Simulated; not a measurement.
Reactions of FGeH5Si (`[F][GeH2][SiH3]`).

Gas-phase electronic energies from the program, PBE0-D4/def2-TZVP geometries. CCSD(T)/CBS adds triple-zeta CCSD(T) − MP2 to the extrapolated MP2 energy (def2 sets, frozen cores). This one scheme is used for every species. Double bonds are as drawn, so ΔE can hold a change between cis and trans. DFT in def2-TZVPP. For Ge outer-core shells are correlated without core-valence functions, which leaves a few kJ/mol of doubt a bond. Scalar relativity is left out up to krypton. One conformer a species, not always the lowest.

| reaction | PBE-D4 (eV) | ωB97X-V (eV) | CCSD(T)/CBS(def2) (eV) |
| --- | --- | --- | --- |
| `[F][GeH2][SiH3]` + `OC(F)Cl` → `[F][GeH2][SiH2]Cl` + `OCF` | -1.22 | -1.31 | -1.37 |
| `[F][GeH2][SiH3]` + `N[SiH2]S` → `[NH2][GeH]([F])[SiH3]` + `[SiH3]S` | 0.30 | 0.30 | 0.31 |
| `[F][GeH2][SiH3]` + `CC(C)O[SiH3]` → `CC(C)[O][GeH2][F]` + disilane | 0.44 | 0.48 | 0.51 |
| `[F][GeH2][SiH3]` + `OCBF` → `OCB[SiH3]` + `[F][GeH2][F]` | 1.16 | 1.10 | 1.14 |
| `[F][GeH2][SiH3]` + `BC` → `C[BH][GeH2][SiH3]` + H–F | 0.38 | 0.60 | 0.41 |
| `[F][GeH2][SiH3]` + `CB/C=C/O` → `C[SiH2][GeH2][F]` + `B/C=C/O` | -0.07 | -0.08 | -0.08 |
| `[F][GeH2][SiH3]` + `C=NCO` → `C=NCO[SiH3]` + `[F][GeH3]` | -0.59 | -0.79 | -0.78 |
| `[F][GeH2][SiH3]` + `OCCN[SiH3]` → `[OH][GeH]([F])[SiH3]` + `CCN[SiH3]` | -1.22 | -1.25 | -1.31 |
| `[F][GeH2][SiH3]` + `B/C=C/O` → `[BH2][GeH2][SiH3]` + `O/C=C\F` | 1.94 | 2.01 | 1.98 |
| `[F][GeH2][SiH3]` + `C[BH][GeH2][Cl]` → `C[BH][GeH2][SiH3]` + `[F][GeH2][Cl]` | -0.11 | -0.07 | -0.12 |

Largest T1 diagnostic: 0.013, for `B/C=C/O`.

Wall times of runs on species here (2 to 15 atoms): PBE-D4/def2-TZVPP single point (29 runs), 0.2 to 10 s each on 2 to 4 threads; PBE0-D4/def2-TZVP vibrational analysis (23 runs), 1.2 s to 5 min each on 2 to 4 threads, plus one NVIDIA H100 GPU for one of the runs. They ran on various AMD EPYC, Arm Neoverse and Intel Xeon processors (where recorded). Some hosts and some GPUs were shared with other jobs. The program was a development build.
